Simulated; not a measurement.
CH8O2Si2 can be A, `C[SiH](O)O[SiH3]`, or B, `CO[SiH2]O[SiH3]`.

Gas-phase electronic energies from the program, PBE0-D4/def2-TZVP geometries. CCSD(T)/CBS adds triple-zeta CCSD(T) − MP2 to the extrapolated MP2 energy (def2 sets, frozen cores). Functionals use def2-TZVPP. B3LYP here is the variant with VWN-RPA as its local correlation; programs differ in this. One conformer a species, not always the lowest.

Problem. Which is lower in electronic energy at CCSD(T)/CBS, and by how much? (Estimate.)

Solution. The calculation gave: A, by 109.1 kJ/mol.

Problem. Give E(B) − E(A) in kJ/mol with PBE0-D4, B2PLYP, CCSD(T)/def2-TZVPP, CCSD/def2-TZVPP, B3LYP, MP2/def2-TZVPP, HF/def2-TZVPP. (An estimate is asked.)

Solution. Computed: PBE0-D4 108.7, B2PLYP 103.8, CCSD(T)/def2-TZVPP 105.9, CCSD/def2-TZVPP 104.9, B3LYP 100.1, MP2/def2-TZVPP 112.0, HF/def2-TZVPP 92.1. None reverses the order clearly.

Largest T1 diagnostic: 0.011.

In def2-TZVPP, CCSD(T) changes the Hartree–Fock value by +13.8 kJ/mol (the triples alone add +1.0 kJ/mol) and MP2 changes it by +19.9 kJ/mol.

Wall time of a run on species here: PBE0-D4/def2-TZVP vibrational analysis, 3.3 min. It ran on 4 threads of Arm Neoverse V1. Shared host; development build.
